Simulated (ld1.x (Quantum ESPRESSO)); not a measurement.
Results of a calculation; reference values are marked as such.
Hardness and transferability of assorted potentials

Generated with ld1.x 7.5 (TM, RRKJ, ultrasoft, PAW), atompaw 4.2 or ONCVPSP 4.0.1. The cutoff is in Ry: for ld1.x and atompaw files where the sum of valence levels is converged to 10 mRy in a Bessel basis, for ONCV files where the hardest occupied wave has 1 mHa per electron of residual kinetic energy. The error is the largest all-electron minus pseudo excitation energy over each file’s own four to seven test configurations (ionisations up to +4, promotions, holes and added fractions of an electron), all of which were solved. The labels leave out finer settings (local radius, basis sizes, second energies), which also bear on the numbers. Spin-polarised tests are not counted. The rows are a selection from randomly drawn settings: files with unsolved tests, undetermined cutoffs or missed reference levels are left out.

A true bound ghost makes a file unfit for plane-wave use even where its test errors are small: the radial tests pick states by their node count and pass the ghost by.

```csv
element,potential,cutoff (Ry),largest error (meV),bound ghosts
O,"PAW, PBE, scalar-relativistic, rc 1.05/2.05 (sp), local smoothed, core correction yes, reference 2s2 2p4",25,-38,none
Al,"TM semilocal, BLYP, non-relativistic, rc 1.85/2.30/2.20 (spd), local p, core correction no, reference 3s2 3p1",10,+107,none
Cl,"PAW, BLYP, scalar-relativistic, rc 1.15/1.55/1.45 (spd), local smoothed, core correction yes, reference 3s2 3p5",30,-82,none
Mo,"TM, LDA (PZ), scalar-relativistic, rc 2.80/1.80/1.95 (spd), local d, core correction yes, reference 4p6 4d5 5s1 5p0",40,-88,s
Te,"TM semilocal, LDA (PZ), scalar-relativistic, rc 1.85/1.60/1.05 (spd), local s, core correction yes, reference 4d10 5s2 5p4",120,+23,none
Fr,"TM, PBE, scalar-relativistic, rc 3.70/5.04/4.25 (spd), local s, core correction yes, reference 7s1 7p0",6,-19,none
```

Fill in the row for N: PAW, PBE, scalar-relativistic, rc 0.95/1.55/1.25 (spd), local smoothed, core correction yes, reference 2s2 2p1.

cutoff 30 Ry, largest error -32 meV, bound ghosts: none.

Fill in the row for Re: RRKJ, PBEsol, fully relativistic, rc 2.25/1.40/2.55 (spd), local s, core correction yes, reference 5p6 5d5 6s1 6p0.

cutoff 70 Ry, largest error -1321 meV, bound ghosts: none.

Fill in the row for Si: ultrasoft, PBE, non-relativistic, rc 2.10/2.30/2.10 (spd), local smoothed, core correction yes, reference 3s1.75 3p2.25.

cutoff 8 Ry, largest error +13 meV, bound ghosts: none.

Timing: 9 timed runs behind this needed 0.97 to 3 s of wall time each (median 1.6 s), on one thread (processor not recorded).
